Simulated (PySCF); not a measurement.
# Correlation energy of V²⁺ (vanadium, charge +2)

[Ar] 3d2 4s1, high-spin 4F determinant (an excited configuration). All numbers are calculated (PySCF 2.14, the spin-free X2C one-electron Hamiltonian (Gaussian nucleus), in x2c-TZVPPall). Frozen: [Ne]; 11 electrons correlated.

```tsv
level	correlation energy (mhartree)
CCSD	-293.19
(T)	-5.89
CCSD(T)	-299.08
```

Diagnostics: T1 = 0.0062, D1 = 0.0213, largest double amplitude 0.028.

Cost of the coupled-cluster step: of the order of 5 core-seconds, for 11 correlated electrons.

This basis was not built for core-valence correlation, so the inner-shell part is incomplete.
